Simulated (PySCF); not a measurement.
B(H)3(HNMe2) cation (C2H10BN), SMILES B.CNC (of its parts, which are bonded in the computed structure), charge +1, multiplicity 2. Atoms are numbered in the order given.

```xyz
14

B      1.1678     0.3234     0.9000
H      2.1826    -0.4330     0.6650
H      2.0846     0.5925     0.0381
H      1.1422     0.9306     1.9231
C     -0.0045    -1.1472    -0.8530
N     -0.1531    -0.1596     0.2664
C     -0.9982     1.0257    -0.1366
H     -0.9982    -1.4581    -1.2001
H      0.5373    -0.6669    -1.6785
H      0.5540    -2.0217    -0.4955
H     -0.6663    -0.6300     1.0250
H     -1.9768     0.6657    -0.4805
H     -0.4897     1.5587    -0.9501
H     -1.1202     1.6911     0.7270
```
Charge +1, spin multiplicity 2.

Geometry optimised at B3LYP-D3(BJ)/def2-SVP. The spin state was assumed, not searched. The isomer is the one that the SMILES or the coordinates give; other isomers of the formula were not compared.

Two levels are set side by side: PBE/pcH-1 (PySCF) and PBE0/pcH-1 (PySCF). Contact hyperfine couplings, same geometry. Differences are taken from unrounded values.

| quantity | PBE0 |
|---|---|
| A(iso) of 11B, atom B1 (MHz) | 9.3 |
| A(iso) of 1H, atom H2 (MHz) | 479.7 |
| A(iso) of 1H, atom H3 (MHz) | 465.0 |
| A(iso) of 1H, atom H4 (MHz) | -45.7 |
| A(iso) of 13C, atom C5 (MHz) | 0.5 |
| A(iso) of 14N, atom N6 (MHz) | -5.3 |
| A(iso) of 13C, atom C7 (MHz) | 19.0 |
| A(iso) of 1H, atom H8 (MHz) | 0.1 |
| A(iso) of 1H, atom H9 (MHz) | -0.9 |
| A(iso) of 1H, atom H10 (MHz) | 0.0 |
| A(iso) of 1H, atom H11 (MHz) | 23.4 |
| A(iso) of 1H, atom H12 (MHz) | 11.9 |
| A(iso) of 1H, atom H13 (MHz) | -0.8 |
| A(iso) of 1H, atom H14 (MHz) | 0.1 |

Question: What does PBE give, and how far is it from PBE0? (An estimate is asked for; the answer gives what the named calculation found.)

Answer: 
```csv
quantity,PBE,PBE minus PBE0
"A(iso) of 11B, atom B1 (MHz)",13.4,4.1
"A(iso) of 1H, atom H2 (MHz)",477.6,-2.1
"A(iso) of 1H, atom H3 (MHz)",460.1,-4.9
"A(iso) of 1H, atom H4 (MHz)",-42.9,2.8
"A(iso) of 13C, atom C5 (MHz)",0.4,-0.1
"A(iso) of 14N, atom N6 (MHz)",-4.8,0.5
"A(iso) of 13C, atom C7 (MHz)",19.8,0.8
"A(iso) of 1H, atom H8 (MHz)",0.5,0.4
"A(iso) of 1H, atom H9 (MHz)",-0.8,0.1
"A(iso) of 1H, atom H10 (MHz)",0.5,0.5
"A(iso) of 1H, atom H11 (MHz)",24.2,0.8
"A(iso) of 1H, atom H12 (MHz)",14.7,2.7
"A(iso) of 1H, atom H13 (MHz)",-0.7,0.1
"A(iso) of 1H, atom H14 (MHz)",0.5,0.4
```

Rough cost on one machine, each run with all the roots and properties that it gave: PBE0 against PBE within a factor of 2.
